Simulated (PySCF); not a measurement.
**A series of derivatives of [SiH3]C#C[SiH3]**

Parent skeleton `[SiH3:1][C:2]#[C:3][SiH3:4]`; one hydrogen on atom 1 is replaced by X. Hydrogens on one atom are averaged.

- PBE0-D3(BJ)/def2-SVP geometry
- σ from GIAO-PBE0/pcSseg-1
- run in PySCF 2.14
- in vacuum, no relativistic terms, rapidly exchanging positions averaged, one computed conformer

Scale: TMS for $^{29}$Si (σref 351.99), $^{13}$C (σref 184.41), $^{1}$H (σref 31.27) (reference shieldings calculated alike).

Parent (X = H): Si1 -96.2, C2 114.7, C3 114.7, Si4 -96.2, H(Si1) 4.18, H(Si4) 4.18 ppm. Effects are Δδ = δ(X) − δ(H), positive for deshielding.

(1) Give Δδ (ppm) for X = Ph, OiPr, COCH3.

(2) Which position responds most, and to which substituents?

Answers

(1) 
```tsv
X	SMILES	Si1	C2	C3	Si4	H(Si1)	H(Si4)
Ph	[SiH3]C#C[SiH2]c1ccccc1	+28.7	+3.8	-0.3	-0.3	+0.77	+0.09
OiPr	CC(C)O[SiH2]C#C[SiH3]	+45.0	+7.4	-3.0	+0.0	+0.62	+0.00
COCH3	CC(=O)[SiH2]C#C[SiH3]	+1.3	+3.1	+0.2	+0.2	-0.01	+0.07
```

(2) Si1: from +1.3 ppm with COCH3 to +45.0 ppm with OiPr.

Time and hardware: 4 timed runs behind this (PBE0/pcSseg-1 NMR shielding; inputs of 10 to 20 atoms) took 13 s to 2.8 min of wall time each, on one thread of Arm Neoverse V2 or Intel Xeon at 2.5 GHz (where recorded). Some hosts were shared, so the times are rough.
